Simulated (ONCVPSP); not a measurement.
## Pseudopotential generation for Fr: ONCV, PBE, scalar-relativistic.

- Element: francium
- Generator: ONCVPSP 4.0.1
- Type: optimised norm-conserving Vanderbilt (ONCV)
- Functional: PBE
- Relativity: scalar-relativistic
- Frozen core: [Rn]
- Valence charge: 1
- Reference configuration: 7s1
- Partial waves: 7s: rc 3.85 bohr, ncon 4, nbas 7, qcut 1.4 1/bohr, 2 projectors, debl 2.3 Ha; p scattering state at 0.34 Ha: rc 3.75 bohr, ncon 4, nbas 7, qcut 2 1/bohr, 2 projectors, debl 0.4 Ha; d scattering state at 0.17 Ha: rc 3.25 bohr, ncon 5, nbas 9, qcut 2.9 1/bohr, 1 projector
- Local potential: polynomial inside 2.60 bohr (lpopt 1, dvloc0 2 Ha)
- Core correction: Teter function, fcfact 5.5, rcfact 1.8

In the d channel the program set the typed energies aside and used 0.050 Ha.

What the tests gave:

```
Cutoffs needed             : 0.9 Ha and 2.5 Ha (the cutoffs (Ha) at which the residual kinetic energy of the hardest occupied pseudo-wave falls to 1 and 0.1 mHa per electron) The cutoffs count occupied waves only; projector 2 of the p channel, the hardest unoccupied one, needs 10 Ha at the loose tolerance.
Ghost test                 : ghosts flagged at negative energy: p at -12.0 eV; GHOST(+) flagged for s at 47.7 eV; a true bound ghost makes a file unfit for plane-wave use
Configuration tests        : 1 of 2 tests not solved or not reliable
rms error of d²Exc/dni dnj : 11.42 mHa without and 10.17 mHa with the model core
```

Generation and tests took about 3.7 s on one core of a shared server CPU.
